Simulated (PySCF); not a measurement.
**Substituent chemical shifts**

Parent skeleton `[O-:1][n+:2]1[cH:3][cH:4][cH:5][cH:6][cH:7]1`; one hydrogen on atom 5 is replaced by X. Hydrogens on one atom are averaged.

- geometry: GFN2-xTB
- shielding tensors at PBE0/pcSseg-1 (GIAO)
- program: PySCF 2.14
- no solvent, a single conformation, relativity neglected, one averaged value for each set of equivalent atoms

Chemical shifts δ = σref − σ; H2O for ¹⁷O; ¹⁵N against NH3; TMS for ¹³C, ¹H, all at this level.

Parent (X = H): O1 478.3, N2 339.2, C3/C7 144.5, C4/C6 132.8, C5 123.8, H(C3)/H(C7) 8.30, H(C4)/H(C6) 7.36 ppm. Effects are Δδ = δ(X) − δ(H), positive for deshielding.

**Question.** Give Δδ (ppm) for X = F, iPr, OH, CN, CH3, CH=NH, C2H5, CHF2, nPr.

**Answer.** 
```csv
X,SMILES,O1,N2,C3/C7,C4/C6,C5,H(C3)/H(C7),H(C4)/H(C6)
F,[O-][n+]1ccc(F)cc1,-20.3,-7.9,+0.8,-12.0,+41.0,-0.07,-0.24
iPr,CC(C)c1cc[n+]([O-])cc1,-17.5,-4.2,-0.5,-2.4,+22.7,-0.07,-0.18
OH,[O-][n+]1ccc(O)cc1,-43.7,-15.0,+0.1,-14.8,+31.9,-0.16,-0.67
CN,N#Cc1cc[n+]([O-])cc1,+58.0,+5.4,+0.6,+4.8,-16.5,+0.04,+0.28
CH3,Cc1cc[n+]([O-])cc1,-17.4,-4.9,-0.5,+0.2,+10.5,-0.09,-0.21
CH=NH,[H]/N=C\c1cc[n+]([O-])cc1,+38.9,+3.8,+0.4,-2.8,+4.7,+0.06,+0.07
C2H5,CCc1cc[n+]([O-])cc1,-17.1,-4.6,-0.3,-0.7,+18.6,-0.06,-0.21
CHF2,[O-][n+]1ccc(C(F)F)cc1,+22.2,+3.6,+0.1,-1.3,+8.7,+0.08,+0.24
nPr,CCCc1cc[n+]([O-])cc1,-17.8,-4.8,-0.5,-0.6,+17.3,-0.08,-0.23
```

**Question.** Which position responds most, and to which substituents?

**Answer.** O1: from -43.7 ppm with OH to +58.0 ppm with CN.

Unscaled 17O shifts of doubly bonded oxygen tend to come out too high, by tens of ppm or more. Experimental scales use liquid or dissolved standards, which lie at an offset from isolated H2O (liquid H2O: subtract about 36 ppm) and NH3 (liquid NH3: subtract about 20 ppm). Unscaled 15N shifts of sp2 nitrogen come out 20 to 40 ppm too high even then.

Timing: 10 timed runs behind this (PBE0/pcSseg-1 NMR shielding; inputs of 12 to 21 atoms) took 15 to 92 s of wall time each (median 41 s), on one thread of various Arm Neoverse and Intel Xeon processors (where recorded). Some hosts were shared with other jobs, which can slow a run.
